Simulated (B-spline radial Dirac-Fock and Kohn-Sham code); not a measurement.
Cf²⁺: non-radiative channels of the 4f5/2 vacancy

System: the Cf²⁺ ion in the configuration [Rn] 5f10, inside a Watson sphere of charge -2 and radius 2 Å (a model of the Madelung potential; inside it an electron's potential energy is raised by 14.4 eV).

The computed values come from a radial B-spline solver: independent-particle radiative and Coulomb Auger rates from relativistic LDA hole-state orbitals, with Dirac-Fock energies. Kinetic energies are configuration averages from the vacuum level; the two-hole energies are estimated from single-hole states.

```
transition  kinetic energy (eV)  width (meV)  share (%)
   N6-O2O5                42.67         20.5        3.1
   N6-O1O6                91.38         51.1        7.7
   N6-O3O4                113.8         40.3        6.1
   N6-O3O5                127.9         30.7        4.7
   N6-O2O6                170.9         49.3        7.5
   N6-O3O6                253.9         76.1       11.5
   N6-O4O6                373.0         68.1       10.3
   N6-O5O6                384.8          101       15.3
   N6-O6O6                511.1         37.0        5.6
   N6-O6O7                512.9         60.4        9.2
```

The listed channels hold 81 % of the non-radiative rate. Summed by principal shells, of 0.660 eV in all: NOO 90.6 %, NOP 9.3 %.
